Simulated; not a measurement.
A set of 12 reactions (group exchange), with CCSD(T)/CBS values in kJ/mol:

```json
{"reaction": "`FCCC[SiH3]` + `C[O][In]([F])[Cl]` → `[F][In]([Cl])[O][SiH3]` + `CCCCF`", "ΔE": "-171.0"}
{"reaction": "`[OH][GeH2][SH]` + `NCCN` → `N[CH2][GeH2][OH]` + `NCS`", "ΔE": "95.5"}
{"reaction": "`C[SiH2]C[SiH2]F` + `C1C[SiH2]1` → `F[SiH2]C1C[SiH2]1` + `C[SiH2]C`", "ΔE": "-11.2"}
{"reaction": "`C=C([SiH3])CC` + `CS[SiH](F)Cl` → `CS[SiH](F)[SiH3]` + `C=C(Cl)CC`", "ΔE": "151.3"}
{"reaction": "`N[SiH](F)F` + `CC[SiH](O)O` → `O[SiH](O)C[SiH](F)F` + CH₃NH₂", "ΔE": "84.6"}
{"reaction": "`C[O][SnH2][SeH]` + `C#CO` → `C#C[SeH]` + `C[O][SnH2][OH]`", "ΔE": "6.0"}
{"reaction": "`[SiH3]CC[SiH2]Cl` + CH₃OH → `OC[SiH2]Cl` + `CC[SiH3]`", "ΔE": "8.2"}
{"reaction": "`N[SiH](F)F` + `C=C[SiH3]` → `F[SiH](F)/C=C\\[SiH3]` + NH₃", "ΔE": "75.5"}
{"reaction": "`[CH3][GeH2][B](O)O` + `CC(C)Cl` → `[CH3][GeH2][Cl]` + `CC(C)B(O)O`", "ΔE": "-138.1"}
{"reaction": "`NB(F)[CH2][GeH3]` + `CSC` → `CSCB(N)F` + `[CH3][GeH3]`", "ΔE": "4.2"}
{"reaction": "`CC[SiH2]C#N` + `CCC=O` → `CCCCC=O` + `N#C[SiH3]`", "ΔE": "38.1"}
{"reaction": "`C[SiH](Cl)[NH][AlH2]` + `CC(=N)[SiH3]` → `C[SiH]([SiH3])[NH][AlH2]` + `CC(=N)Cl`", "ΔE": "133.8"}
```

Gas-phase electronic energies from the program, PBE0-D4/def2-TZVP geometries. CCSD(T)/CBS is the MP2 limit (def2-TZVPP, def2-QZVPP) plus CCSD(T) − MP2 in def2-TZVPP, frozen cores. This one scheme is used for every species. Functionals use def2-TZVPP. B3LYP here is the variant with VWN-RPA as its local correlation; programs differ in this. Elements past krypton have def2 core potentials. For Ge, In, Se, Sn outer-core shells are correlated without core-valence functions, which leaves a few kJ/mol of doubt a bond. Scalar relativity is left out up to krypton. Each species was taken in one conformer, which may not be the lowest.

(1) Give the mean, mean absolute and largest difference (level minus CCSD(T)/CBS, kJ/mol) for: PBE-D4, r2SCAN-D4, B3LYP-D4, ωB97X-V, ωB97M-V, r2SCAN, PBE0, B3LYP, MP2/def2-TZVPP, SCS-MP2/def2-TZVPP, CCSD/def2-TZVPP, SCS-MP2/def2-QZVPP, HF/CBS(def2), CCSD/CBS(def2). (Best estimate.)

The largest T1 diagnostic in the set is 0.016, for `C[O][In]([F])[Cl]` (customary mark 0.02).

CCSD(T)/CBS is a level of theory with its own doubt, and the functionals carry their triple-zeta basis error, so these figures describe this set and don't rank the functionals.

Results:

(1) Computed: 
```json
{"level": "PBE-D4", "mean": "-1.7", "mean absolute": "11.4", "largest": "-28.6"}
{"level": "r2SCAN-D4", "mean": "-0.3", "mean absolute": "5.6", "largest": "-15.4"}
{"level": "B3LYP-D4", "mean": "0.0", "mean absolute": "4.4", "largest": "10.9"}
{"level": "ωB97X-V", "mean": "-0.5", "mean absolute": "3.7", "largest": "7.0"}
{"level": "ωB97M-V", "mean": "1.1", "mean absolute": "3.3", "largest": "8.7"}
{"level": "r2SCAN", "mean": "-0.2", "mean absolute": "5.7", "largest": "-15.1"}
{"level": "PBE0", "mean": "-0.2", "mean absolute": "7.1", "largest": "18.5"}
{"level": "B3LYP", "mean": "0.1", "mean absolute": "5.2", "largest": "-10.6"}
{"level": "MP2/def2-TZVPP", "mean": "0.0", "mean absolute": "3.5", "largest": "-8.0"}
{"level": "SCS-MP2/def2-TZVPP", "mean": "-0.6", "mean absolute": "3.5", "largest": "-11.4"}
{"level": "CCSD/def2-TZVPP", "mean": "-0.4", "mean absolute": "2.0", "largest": "-6.7"}
{"level": "SCS-MP2/def2-QZVPP", "mean": "-0.1", "mean absolute": "3.8", "largest": "-10.0"}
{"level": "HF/CBS(def2)", "mean": "2.7", "mean absolute": "10.4", "largest": "-24.0"}
{"level": "CCSD/CBS(def2)", "mean": "0.6", "mean absolute": "1.8", "largest": "4.0"}
```

Wall times of runs on species here (4 to 16 atoms): PBE-D4/def2-TZVPP single point (47 runs), 0.5 to 15 s each on 2 to 4 threads, plus one NVIDIA H100 GPU for 7 of the runs; B3LYP-D4/def2-TZVPP single point (47 runs), 0.65 to 13 s each on 2 to 4 threads, plus one NVIDIA H100 GPU for 7 of the runs; wB97X-V/def2-TZVPP single point (47 runs), 1.1 to 18 s each on 2 to 4 threads, plus one NVIDIA H100 GPU for 7 of the runs; MP2/def2-QZVPP single point (42 runs), 3.4 to 54 s each on 2 to 4 threads, plus one NVIDIA H100 GPU for 9 of the runs; CCSD(T)/def2-QZVPP single point (5 runs), 6 to 87 s each on 2 to 4 threads, plus one NVIDIA H100 GPU for one of the runs; PBE0-D4/def2-TZVP vibrational analysis (33 runs), 7.5 s to 7.6 min each on 2 to 4 threads. They ran on various AMD EPYC, Arm Neoverse and Intel Xeon processors (where recorded). Some hosts and some GPUs were shared, and the program was a development build.
